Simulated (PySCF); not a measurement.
## Electric properties by functional and basis

Compound: CBrF3.
SMILES: `FC(F)(F)Br`

PySCF, dipoles from the SCF density, polarisabilities from static response with core orbitals frozen. Geometry: PBE0-D3(BJ)/def2-SVP; no solvent, vibrations or thermal averaging. Relativistic effects, spin–orbit coupling among them, are left out although an element past zinc is present.

Question: Which levels come closest to the reference values?

Answer: 

```
              level  μ (D)  error (%)  α (au)  error (%)  anisotropy (au)
      LDA/def2-SVPD  0.342      -46.5   39.92       +4.7            12.18
      PBE/def2-SVPD  0.293      -54.1   40.10       +5.2            12.20
    B3LYP/def2-SVPD  0.468      -26.7   38.55       +1.1            11.75
     PBE0/def2-SVPD  0.417      -34.7   38.06       -0.2            11.53
BHandHLYP/def2-SVPD  0.597       -6.6   36.71       -3.7            11.22
CAM-B3LYP/def2-SVPD  0.530      -17.1   37.96       -0.4            11.53
  wB97X-D/def2-SVPD  0.439      -31.3   37.97       -0.4            11.49
  LC-wPBE/def2-SVPD  0.470      -26.5   37.46       -1.8            11.32
       HF/def2-SVPD  0.641       +0.3   35.02       -8.1            10.71
        PBE0/6-31G*  0.044      -93.1   27.33      -28.3            14.36
      PBE0/def2-SVP  0.298      -53.4   26.17      -31.4            13.70
   PBE0/aug-cc-pVDZ  0.321      -49.8   37.19       -2.5            12.49
     PBE0/def2-TZVP  0.312      -51.2   33.52      -12.1            13.18
    PBE0/def2-TZVPD  0.343      -46.4   38.53       +1.0            11.65
   PBE0/aug-cc-pVTZ  0.347      -45.8   38.38       +0.7            11.78
```

Reference dipole: 0.639 D (measured, gas; NIST CCCBDB Release 22 (SRD 101), experimental dipoles). Reference polarisability: 5.650 Å³ (measured, gas; NIST CCCBDB Release 22 (SRD 101), experimental polarizabilities). The anisotropy is √(½[(α1 − α2)² + (α2 − α3)² + (α3 − α1)²]). For the dipole, the smallest error is 0.3% (HF/def2-SVPD) and the largest 93.1% (PBE0/6-31G*). For the polarisability, the smallest error is 0.2% (PBE0/def2-SVPD) and the largest 31.4% (PBE0/def2-SVP). The dipole runs from 0.04 D (PBE0/6-31G*) to 0.64 D (HF/def2-SVPD). In one basis (def2-SVPD) the functionals order the polarisability from HF (lowest) to PBE (highest), a spread of 14%. With PBE0 the polarisability is 29.01 au without diffuse functions (mean of 6-31G*, def2-SVP and def2-TZVP) and 38.04 au with them (mean of aug-cc-pVDZ, def2-SVPD, def2-TZVPD and aug-cc-pVTZ). Measured values can belong to vibrating molecules; the computed ones are for one fixed geometry.

Cost: 15 timed runs behind this (inputs of 5 atoms) needed 5.7 to 38 s of wall time each (median 19 s), on one thread of Arm Neoverse V2 (where recorded). Of these: TDDFT HF/def2-SVPD, 5.7 s; TDDFT PBE0/aug-cc-pVDZ, 11 s; TDDFT BHandHLYP/def2-SVPD, 17 s; TDDFT LDA/def2-SVPD, 21 s; TDDFT B3LYP/def2-SVPD, 25 s; TDDFT PBE/def2-SVPD, 38 s. This isn't a like-for-like benchmark. Some hosts were shared with other jobs.
